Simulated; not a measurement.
Trial structure: S2Si3, start arrangement: trapezoid, atoms in the order S-Si-Si-Si-S.

```xyz
5

S     -2.2674    -0.7891     0.0000
Si    -1.1337     1.1836     0.0000
Si     0.0000    -0.7891     0.0000
Si     1.1337     1.1836     0.0000
S      2.2674    -0.7891     0.0000
```
Charge 0, spin multiplicity 1.

Level of theory: PBE-D3(BJ)/def2-TZVP, restricted.

After 7 energy evaluations the energy has fallen by 110.6 kJ/mol and the network of the start is kept, and the end is planar, 7 bonds (2 S with 2 neighbours, 2 Si with 3 neighbours, 1 Si with 4 neighbours), SMILES S1[Si]2=[Si]3S[Si]123. The end point (C2v): minimum.

Final geometry:
Bonds (Å): S1–Si2 2.543, S1–Si3 2.029, Si2–Si3 2.303, Si2–Si4 2.339, Si3–Si4 2.303, Si3–S5 2.029, Si4–S5 2.543; angles (°): Si2–S1–Si3 59.2, S1–Si2–Si3 49.2, S1–Si2–Si4 108.7, Si3–Si2–Si4 59.5, S1–Si3–Si2 71.6, S1–Si3–Si4 132.6, S1–Si3–S5 155.8, Si2–Si3–Si4 61.0, Si2–Si3–S5 132.6, Si4–Si3–S5 71.6, Si2–Si4–Si3 59.5, Si2–Si4–S5 108.7, Si3–Si4–S5 49.2, Si3–S5–Si4 59.2.

Another start of this set ends 134.1 kJ/mol lower at this level (three-dimensional, each S bonded to all three Si; C2v). The multiplicity was held at 1; other spin states were not compared, and one may lie lower. Bonds are judged by distance (1.2 times the sum of covalent radii, 1.32 for bridging hydrogen, 1.5 where pieces are held stiffly; atoms across a flat four-ring of two O, N, S or halogen bridges, and doubly bridged s-block atoms, are not joined).
